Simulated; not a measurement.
Two isomers of C2H5GeNO: A = `NC1=[CH][GeH2][O]1`, B = `N=C1[CH2][GeH2][O]1`.

Isolated molecules relaxed with PBE0-D4/def2-TZVP; ΔE leaves out vibrations. CCSD(T)/CBS is the MP2 limit (def2-TZVPP, def2-QZVPP) plus CCSD(T) − MP2 in def2-TZVPP, frozen cores. DFT in def2-TZVPP. B3LYP here is the variant with VWN-RPA as its local correlation; programs differ in this. For Ge outer-core shells are correlated without core-valence functions, which leaves a few kJ/mol of doubt a bond. Scalar relativity is left out up to krypton. One conformer a species, not always the lowest.

Problem. Which is lower in electronic energy at CCSD(T)/CBS, and by how much? (An estimate is asked.)

Solution. The program gave: B, by 37.5 kJ/mol.

Problem. Give E(B) − E(A) in kJ/mol with PBE-D4, ωB97M-V, HF/def2-TZVPP, CCSD(T)/def2-TZVPP, B3LYP-D4, CCSD/def2-TZVPP, B2PLYP. (Estimate.)

Solution. Computed: PBE-D4 -37.6, ωB97M-V -35.6, HF/def2-TZVPP -32.3, CCSD(T)/def2-TZVPP -41.7, B3LYP-D4 -37.8, CCSD/def2-TZVPP -40.6, B2PLYP -37.9. None reverses the order clearly.

Largest T1 diagnostic: 0.014.

From PBE to PBE0 (25 % exact exchange), in def2-TZVPP and without D4, E(B) − E(A) moves by +5.2 kJ/mol. In def2-TZVPP, CCSD(T) changes the Hartree–Fock value by −9.4 kJ/mol (the triples alone add −1.1 kJ/mol) and MP2 changes it by −4.6 kJ/mol.

Wall-clock times of runs on species here (10 atoms): PBE-D4/def2-TZVPP single point (2 runs), 1.1 to 2.8 s each; B3LYP-D4/def2-TZVPP single point (2 runs), 2 to 5.5 s each; MP2/def2-QZVPP single point (2 runs), 10 to 26 s each; CCSD(T)/def2-TZVPP single point (2 runs), 65 s to 3.5 min each. They ran on 4 threads of AMD EPYC 9R45 or Arm Neoverse V1. The hosts were shared, and the program was a development build.
